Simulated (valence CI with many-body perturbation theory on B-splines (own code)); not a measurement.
**Bh101+: E2, M1, M2 decay**

Method: configuration interaction combined with many-body perturbation theory (CI+MBPT): four valence electrons over a frozen Dirac-Fock core [He], radial functions for each j: 11 s, 11 p, 10 d, 8 f, 5 g, 2 h, with the one-electron correlation potential Σ1, the two-electron term Σ2, the three-electron term Σ3, Breit, model QED; selected CI, second order for the rest, scaled by the run's own slope (own B-spline code, finite nucleus).

The last digits are not significant, and no measured levels were compared; by estimate large intervals hold to a few tenths of a per cent, small ones and those within an open d or f shell to about a per cent. Among the levels kept, up to 1400 cm⁻¹ of a level comes from second order outside the variational space, and about a tenth of that is noise between levels of different J, which matters for small intervals.

Lines 1 to 50 of 79 in falling wavelength, among levels below 313030 × 10³ cm⁻¹, chosen from the decays that carry over 1 % of a level's rate. Wavelengths and rates use the calculated energies. Electric multipoles are in the length gauge, E1 and E2 with the static RPA response of the core. Weak lines are less certain than strong ones. Lines between different terms over intervals too small for the method are left out, as are lines whose strength nearly cancels. The highest levels of a list are the least certain.

Levels are named by their leading jj configuration (3d3/2^4 stands for four electrons in 3d with j = 3/2), which in mixed levels can hold well under half, so a name can repeat and another be missing. Letters in brackets count levels of one name in rising energy.

```
λ vac (Å)                           Upper                       Lower  Type   A (s⁻¹)  Branch %
    1.430  (2s 2p1/2 2p3/2 3p3/2) J=3 [a]      (2s 2p1/2^2 3p3/2) J=2    M1  3.00e+12       1.7
    1.429      (2s 2p1/2 2p3/2^2) J=2 [a]      (2s 2p1/2^2 2p3/2) J=2    M1  3.99e+12       2.2
    1.425          (2s^2 2p1/2 2p3/2) J=1          (2s^2 2p1/2^2) J=0    M1  3.47e+12     100.0
    1.423          (2s^2 2p1/2 2p3/2) J=2          (2s^2 2p1/2^2) J=0    E2  1.00e+11     100.0
    1.410          (2s^2 2p3/2 3p1/2) J=1      (2s^2 2p1/2 3p1/2) J=0    M1  1.78e+12       2.3
    1.408              (2s^2 2p3/2^2) J=2      (2s^2 2p1/2 2p3/2) J=2    M1  2.67e+12      23.6
    1.408              (2s^2 2p3/2^2) J=2      (2s^2 2p1/2 2p3/2) J=2    E2  1.84e+11       1.6
    1.406              (2s^2 2p3/2^2) J=2      (2s^2 2p1/2 2p3/2) J=1    M1  2.65e+12      23.5
    1.403          (2s^2 2p3/2 3p3/2) J=1      (2s^2 2p1/2 3p3/2) J=1    M1  2.25e+12       1.6
    1.403          (2s^2 2p3/2 3p3/2) J=3      (2s^2 2p1/2 3p3/2) J=2    M1  2.70e+12       1.9
    1.394          (2s^2 2p3/2 3p1/2) J=2      (2s^2 2p1/2 3p1/2) J=1    M1  2.69e+12       3.9
    1.393          (2s^2 2p3/2 3p1/2) J=1      (2s^2 2p1/2 3p1/2) J=1    M1  8.96e+11       1.2
    1.391              (2s^2 2p3/2^2) J=0      (2s^2 2p1/2 2p3/2) J=2    E2  2.77e+11       2.4
    1.389              (2s^2 2p3/2^2) J=0      (2s^2 2p1/2 2p3/2) J=1    M1  5.46e+12      46.9
    1.388          (2s^2 2p3/2 3p3/2) J=0      (2s^2 2p1/2 3p3/2) J=1    M1  2.73e+12       1.6
    1.340          (2s 2p1/2^2 2p3/2) J=2          (2s^2 2p1/2^2) J=0    M2  2.47e+10      26.0
   0.6912          (2s 2p1/2^2 3p1/2) J=0      (2s 2p1/2^2 2p3/2) J=1    M1  3.16e+12       9.3
   0.6864          (2s^2 2p3/2 3p1/2) J=2          (2s^2 2p3/2^2) J=0    E2  4.55e+12       6.6
   0.6863          (2s^2 2p3/2 3p1/2) J=1          (2s^2 2p3/2^2) J=0    M1  1.04e+12       1.3
   0.6856          (2s^2 2p1/2 3p1/2) J=1      (2s^2 2p1/2 2p3/2) J=2    E2  1.17e+13      41.4
   0.6856          (2s^2 2p1/2 3p1/2) J=1      (2s^2 2p1/2 2p3/2) J=2    M1  2.69e+12       9.5
   0.6853          (2s 2p1/2^2 3p1/2) J=0      (2s 2p1/2^2 2p3/2) J=2    E2  2.34e+13      68.7
   0.6852          (2s^2 2p1/2 3p1/2) J=1      (2s^2 2p1/2 2p3/2) J=1    E2  1.17e+13      41.5
   0.6852          (2s^2 2p1/2 3p1/2) J=1      (2s^2 2p1/2 2p3/2) J=1    M1  5.40e+11       1.9
   0.6821          (2s^2 2p3/2 3p1/2) J=2          (2s^2 2p3/2^2) J=2    E2  1.64e+13      23.8
   0.6821          (2s^2 2p3/2 3p1/2) J=2          (2s^2 2p3/2^2) J=2    M1  1.60e+12       2.3
   0.6821          (2s^2 2p3/2 3p1/2) J=1          (2s^2 2p3/2^2) J=2    E2  1.17e+13      15.2
   0.6821          (2s^2 2p3/2 3p1/2) J=1          (2s^2 2p3/2^2) J=2    M1  2.65e+12       3.4
   0.6816          (2s^2 2p1/2 3p1/2) J=0      (2s^2 2p1/2 2p3/2) J=2    E2  2.34e+13      42.3
   0.6812          (2s^2 2p1/2 3p1/2) J=0      (2s^2 2p1/2 2p3/2) J=1    M1  3.12e+12       5.6
   0.6049      (2s 2p1/2 2p3/2 3p3/2) J=4  (2s 2p1/2 2p3/2^2) J=2 [b]    E2  1.20e+12       1.1
   0.6039          (2s 2p1/2^2 3p3/2) J=2      (2s 2p1/2^2 2p3/2) J=1    E2  3.98e+12       2.2
   0.5998      (2s 2p1/2 2p3/2 3p3/2) J=4      (2s 2p1/2 2p3/2^2) J=3    E2  9.21e+12       8.4
   0.5997          (2s^2 2p3/2 3p3/2) J=2          (2s^2 2p3/2^2) J=0    E2  5.62e+12       4.0
   0.5996  (2s 2p1/2 2p3/2 3p3/2) J=3 [a]  (2s 2p1/2 2p3/2^2) J=2 [a]    E2  9.10e+12       5.2
   0.5994          (2s 2p1/2^2 3p3/2) J=2      (2s 2p1/2^2 2p3/2) J=2    E2  9.66e+12       5.3
   0.5990          (2s^2 2p1/2 3p3/2) J=2      (2s^2 2p1/2 2p3/2) J=2    E2  9.74e+12       8.4
   0.5989          (2s^2 2p1/2 3p3/2) J=1      (2s^2 2p1/2 2p3/2) J=2    E2  6.98e+12       6.7
   0.5986          (2s^2 2p1/2 3p3/2) J=2      (2s^2 2p1/2 2p3/2) J=1    E2  4.21e+12       3.7
   0.5985          (2s^2 2p1/2 3p3/2) J=1      (2s^2 2p1/2 2p3/2) J=1    E2  7.04e+12       6.7
   0.5980          (2s^2 2p3/2 3p3/2) J=3          (2s^2 2p3/2^2) J=2    E2  1.12e+13       8.0
   0.5979          (2s^2 2p3/2 3p3/2) J=1          (2s^2 2p3/2^2) J=2    E2  1.12e+13       8.0
   0.5976      (2s 2p1/2 2p3/2 3p3/2) J=0  (2s 2p1/2 2p3/2^2) J=2 [a]    E2  1.85e+13       1.2
   0.5951          (2s^2 2p3/2 3p3/2) J=0          (2s^2 2p3/2^2) J=2    E2  2.83e+13      17.0
   0.4422          (2s 2p1/2^2 4p3/2) J=2      (2s 2p1/2^2 2p3/2) J=2    E2  3.93e+12       1.8
   0.4419          (2s^2 2p1/2 4p3/2) J=1      (2s^2 2p1/2 2p3/2) J=2    E2  2.84e+12       1.3
   0.4419          (2s^2 2p1/2 4p3/2) J=2      (2s^2 2p1/2 2p3/2) J=2    E2  3.91e+12       1.8
   0.4417          (2s^2 2p1/2 4p3/2) J=1      (2s^2 2p1/2 2p3/2) J=1    E2  2.76e+12       1.3
   0.4384          (2s 2p1/2^2 4f7/2) J=3      (2s 2p1/2^2 2p3/2) J=1    E2  5.15e+13       3.3
   0.4360          (2s 2p1/2^2 4f7/2) J=4      (2s 2p1/2^2 2p3/2) J=2    E2  6.32e+13       4.1
```

Time and hardware: the calculation behind this took 98 s of wall time on one thread of Arm Neoverse V1. The host was shared with other jobs, which can slow a run.
